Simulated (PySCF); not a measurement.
A species of formula C6H12O has this rotational fingerprint, computed with PBE0/def2-SVPD in PySCF (dipole) on a GFN2-xTB geometry, gas phase:

| Property | Result |
| --- | --- |
| Rotational constants | A = 3821, B = 1626, C = 1257 MHz |
| Dipole components | \|μa\| = 0.55 D, \|μb\| = 2.38 D, \|μc\| = 1.17 D |
| Inertial defect | -41.03 u·Å² |
| κ | -0.71 |

Question: Which structure is it? (One computed conformer of each.)
A. `[CH3:1][O:2][C@H:3]([CH3:4])[CH:5]1[CH2:6][CH2:7]1` with C1–O2–C3–C4 -171°, O2–C3–C5–C6 -166°
B. 2-tert-butyloxirane (`CC(C)(C)[C@@H]1OC1`)
C. `[CH3:1][C:2]1([OH:3])[CH2:4][CH2:5][CH2:6][CH2:7]1` with C1–C2–O3–H 176°, C1–C2–C4–C5 147°, C2–C4–C5–C6 -40°, C4–C5–C6–C7 39°, C5–C6–C7–C2 -24° (1-methylcyclopentanol)
D. `[CH3:1][CH2:2][CH:3]([CH:4]=[O:5])[CH2:6][CH3:7]` with C1–C2–C3–C4 65°, C2–C3–C4–O5 -119°, C2–C3–C6–C7 175°
E. `[CH2:1]=[C:2]([CH3:3])[CH2:4][CH2:5][CH2:6][OH:7]` with C1–C2–C4–C5 -116°, C2–C4–C5–C6 175°, C4–C5–C6–O7 176°, C5–C6–O7–H 58°
F. `[CH3:1][CH2:2][CH2:3][C@@H:4]([CH3:5])[CH:6]=[O:7]` with C1–C2–C3–C4 -179°, C2–C3–C4–C5 167°, C3–C4–C6–O7 -7°

Answer: F. It is CCC[C@@H](C)C=O, an asymmetric top, point group C1. The candidates at the same level (rigid rotor, commonest isotopes):

| SMILES | A (MHz) | B (MHz) | C (MHz) | μa (D) | μb (D) | μc (D) | Δ (u·Å²) | point group | rotor |
| --- | --- | --- | --- | --- | --- | --- | --- | --- | --- |
| CCC[C@@H](C)C=O | 3821 | 1626 | 1257 | 0.55 | 2.38 | 1.17 | -41.03 | C1 | asymmetric top |
| CCC(C=O)CC | 3387 | 1895 | 1329 | 0.00 | 2.90 | 0.76 | -35.63 | Cs | asymmetric top |
| CC(C)(C)[C@H]1CO1 | 3887 | 2066 | 1964 | 0.91 | 1.44 | 0.36 | -117.24 | C1 | asymmetric top |
| CC1(O)CCCC1 | 4037 | 2227 | 2084 | 1.69 | 0.09 | 0.36 | -109.55 | C1 | asymmetric top |
| CO[C@H](C)C1CC1 | 3558 | 2198 | 1476 | 1.02 | 0.62 | 0.48 | -29.48 | C1 | asymmetric top |
| C=C(C)CCCO | 6224 | 1076 | 994.0 | 1.05 | 0.41 | 0.56 | -42.59 | C1 | near-prolate asymmetric top |

`CC(C)(C)[C@H]1CO1` has C 56 % too high; `C=C(C)CCCO` has A 63 % too high; `CC1(O)CCCC1` has C 66 % too high; `CO[C@H](C)C1CC1` has B 35 % too high; `CCC(C=O)CC` has B 17 % too high. No structure here is proved a minimum.

Run times: 6 timed runs behind this (TDDFT PBE0/def2-SVPD; inputs of 19 atoms) took 19 to 82 s of wall time each (median 56 s), on one thread of various AMD EPYC, Arm Neoverse and Intel Xeon processors. The hosts were shared with other jobs, which can slow a run.
